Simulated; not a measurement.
# Reading a saddle point

A first-order saddle point of SnN$_{2}$H$_{6}$, closed shell, PBE0-D4/def2-TZVP, with one imaginary mode of 1147i cm⁻¹:

```xyz
9
angstrom
Sn -0.7492 0.4301 0.6508
N 1.1450 -0.4406 -0.0280
N -1.0409 -0.2208 -1.1786
H 0.3937 -0.4817 -0.9575
H -0.4429 2.0442 1.1645
H -1.1608 -0.5310 2.0098
H 1.9436 0.1664 -0.1676
H 1.4666 -1.3307 0.3348
H -1.5554 0.3641 -1.8282
```

Computed with an electronic-structure code (basis: def2-TZVPP and def2-QZVPP); correlated methods freeze the cores. Filled d shells of the heavier atoms are correlated. Core potentials replace the inner electrons of the atoms past krypton. The def2 sets are not built for correlating such inner shells, so the correlated values are less sure here. Extrapolation: Hartree–Fock as exp(−7.88 √X), correlation as X^−2.97.

(1) Which contacts change along the imaginary mode, and what lies on either side? (A judgement: the text doesn't fix the answer.)

(2) Which side is lower, and how far does the saddle lie above each? (Judge from chemistry; the value comes from the calculation.)

The T1 diagnostic stays at or below 0.021.

## Answers

(1) Computed: The step is SnN₂H₆ ([NH2][SnH2][NH2]) → SnNH₃ ([NH][SnH2]) + NH₃ (still joined by a long Sn–N bond), with the molecules in contact on both sides. Shortening one way: N2–H4; lengthening the same way: Sn1–N2, N3–H4.
```
  pair  one side (Å)  saddle (Å)  other side (Å)
 N2–H4          3.33        1.20            1.02
Sn1–N2          2.03        2.19            2.41
 N3–H4          1.01        1.47            2.87
```

(2) The calculation gives: The side with Sn1–N2, N3–H4 short is lower by 1.638 eV; the saddle lies 1.974 eV above it and 0.336 eV above the other (CCSD(T) at an estimated basis limit (MP2 extrapolated from triple and quadruple zeta, plus CCSD(T) − MP2 in triple zeta); electronic energies).

Labels in which every atom is bracketed show which atoms are joined, not bond orders.

For scale, one of the runs: CCSD(T)/def2-TZVPP, 196 basis functions, launched by `dft run in.yaml --threads 4 --pin off --events-out ev --progress --plain --max-ram 9574MiB`. Time: 78 s of wall clock on 4 CPU threads of an Intel Xeon; the host was shared. Peak host memory: 2.6 GiB.
